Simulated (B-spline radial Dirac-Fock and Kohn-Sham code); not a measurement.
## Am²⁺: N5-O23O23 lines in intermediate coupling

System: the Am²⁺ ion in the configuration [Rn] 5f7.

Method: relaxed Dirac-Fock hole states (ΔSCF) with Breit and QED corrections and a finite nucleus. Computed with a radial finite-basis atomic code. The two-hole levels come from diagonalising the Coulomb interaction among the jj configurations; intensities are independent-particle Coulomb rates. Kinetic energies are from the vacuum level. Electron correlation is not included. Open outer shells are spectators and are not coupled to the holes.

```
kinetic energy (eV)  J  leading jj holes (weight)  leading LS term (weight)
              197.0  0                O2O2 (1.00)                ³P0 (0.63)
              266.0  2                O2O3 (1.00)                ¹D2 (0.69)
              268.9  1                O2O3 (1.00)                ³P1 (1.00)
              329.9  0                O3O3 (1.00)                ¹S0 (0.63)
              335.5  2                O3O3 (1.00)                ³P2 (0.69)
```

The intensity is shared as follows: 266.0 eV 70.8 %, 335.5 eV 19.8 %, 197.0 eV 5.8 %, 268.9 eV 2.3 %, 329.9 eV 1.4 %.

The strongest line, by its leading LS label ¹D2, lies at 266.0 eV. The mean weight of the leading component is 1.00 in jj and 0.73 in LS coupling, so jj labels describe these levels better.
